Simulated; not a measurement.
Reactions of CH3AlBrFO (`C[O][Al]([F])[Br]`).

Gas-phase electronic energies from the program, PBE0-D4/def2-TZVP geometries. CBS: MP2 limit from def2 TZ/QZ plus the TZ coupled-cluster correction, frozen cores. This one scheme is used for every species. Functionals use def2-TZVPP. Elements past krypton have def2 core potentials. For Br, Ga, Zr outer-core shells are correlated without core-valence functions, which leaves a few kJ/mol of doubt a bond. Scalar relativity is left out up to krypton. Each species was taken in one conformer, which may not be the lowest.

| reaction | PBE-D4 (kcal/mol) |
| --- | --- |
| `C[O][Al]([F])[Br]` + H–F → `C[O][Al]([F])[F]` + HBr | -3.6 |
| `C[O][Al]([F])[Br]` + H₂S → `C[O][Al]([F])[SH]` + HBr | 9.5 |
| `C[O][Al]([F])[Br]` + `C[O][GaH][OH]` → `C[O][Al]([F])[O]C` + `[OH][GaH][Br]` | -9.6 |
| `C[O][Al]([F])[Br]` + `[OH][Al]([SH])[SH]` → `C[O][Al]([OH])[F]` + `[SH][Al]([SH])[Br]` | -0.7 |
| `C[O][Al]([F])[Br]` + H₂S → `[F][Al]([SH])[Br]` + CH₃OH | 2.6 |
| `C[O][Al]([F])[Br]` + `BCS` → `[F][AlH][Br]` + `COBCS` | -10.7 |
| `C[O][Al]([F])[Br]` + `[CH3][Al]([OH])[OH]` → `C[O][Al]([OH])[Br]` + `[CH3][Al]([OH])[F]` | -2.5 |
| `C[O][Al]([F])[Br]` + NH₃ → `[NH2][Al]([F])[Br]` + CH₃OH | 8.4 |
| `C[O][Al]([F])[Br]` + `[OH][Zr]([OH])([F])[SH]` → `[F][Al]([F])[Br]` + `C[O][Zr]([OH])([OH])[SH]` | 0.3 |
| `C[O][Al]([F])[Br]` + `C=C(C)F` → `C[O][AlH][Br]` + `C=C(F)CF` | 61.1 |

(1) Give the CCSD(T)/CBS values in the same order. (Best estimate.)

Largest T1 diagnostic: 0.017, for `[OH][Zr]([OH])([F])[SH]`.

Results:

(1) The calculation gave: -3.8, 11.4, -9.4, -0.7, 4.6, -7.5, -2.1, 9.1, -1.9, 65.8 kcal/mol.

Wall times of runs on species here (2 to 12 atoms): PBE-D4/def2-TZVPP single point (28 runs), 0.2 to 9.5 s each on 2 to 4 threads; PBE0-D4/def2-TZVP vibrational analysis (24 runs), 1.2 s to 4 min each on 2 to 4 threads, plus one NVIDIA H100 GPU for 2 of the runs. They ran on various AMD EPYC, Arm Neoverse and Intel Xeon processors (where recorded). Some hosts and some GPUs were shared, and the program was a development build.
